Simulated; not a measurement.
Consider the formal exchange of groups at a Zr–F bond: `[NH2][Zr]([OH])([OH])[F]` + `CC1N=C1N` → `[CH3][Zr]([NH2])([OH])[OH]` + `NC1=NC1F`.

Computed with an electronic-structure code on PBE0-D4/def2-TZVP structures; ΔE is electronic, products minus reactants. CCSD(T)/CBS adds triple-zeta CCSD(T) − MP2 to the extrapolated MP2 energy (def2 sets, frozen cores). Functionals use def2-TZVPP. Elements past krypton have def2 core potentials. For Zr outer-core shells are correlated without core-valence functions, which leaves a few kJ/mol of doubt a bond. Each species was taken in one conformer, which may not be the lowest.

| level | ΔE (kJ/mol) |
| --- | --- |
| PBE0-D4 | 233.3 |
| B2PLYP | 242.3 |
| PBE | 230.8 |
| HF/def2-SVP | 248.9 |
| MP2/def2-TZVPP | 246.6 |
| SCS-MP2/def2-TZVPP | 245.8 |
| HF/def2-QZVPP | 244.9 |
| MP2/CBS(def2) | 249.4 |

What does CCSD(T)/CBS give? (Best estimate.)

Computed: +241.1 kJ/mol. The listed levels differ from it by -7.8, 1.2, -10.3, 7.8, 5.5, 4.7, 3.8, 8.3 kJ/mol.

Largest T1 diagnostic among the species: 0.016.

Leaving LDA and LC-ωPBE aside and taking each functional with its dispersion term where it has one, the values, not all of them listed here, spread over 11.5 kJ/mol, from PBE-D4 to B2PLYP. At CCSD(T), def2-SVP lies +10.9 kJ/mol from the extrapolated value and def2-TZVPP −2.8 kJ/mol. From BLYP to BHLYP (50 % exact exchange), in def2-TZVPP and without D4, ΔE moves by +6.3 kJ/mol.

CCSD(T)/CBS has its own doubt, a few kJ/mol and more with outer-core shells, so smaller differences from it don't rank the levels.

Wall times of runs on species here (8 to 12 atoms): LC-wPBE/def2-TZVPP single point (4 runs), 1.9 to 3.7 s each on 2 to 4 threads, plus one NVIDIA H100 GPU for one of the runs; PBE0-D4/def2-TZVP vibrational analysis (4 runs), 92 s to 2.4 min each on 2 to 4 threads, plus one NVIDIA H100 GPU for one of the runs. They ran on various AMD EPYC, Arm Neoverse and Intel Xeon processors (where recorded). Some hosts and some GPUs were shared with other jobs. The program was a development build.
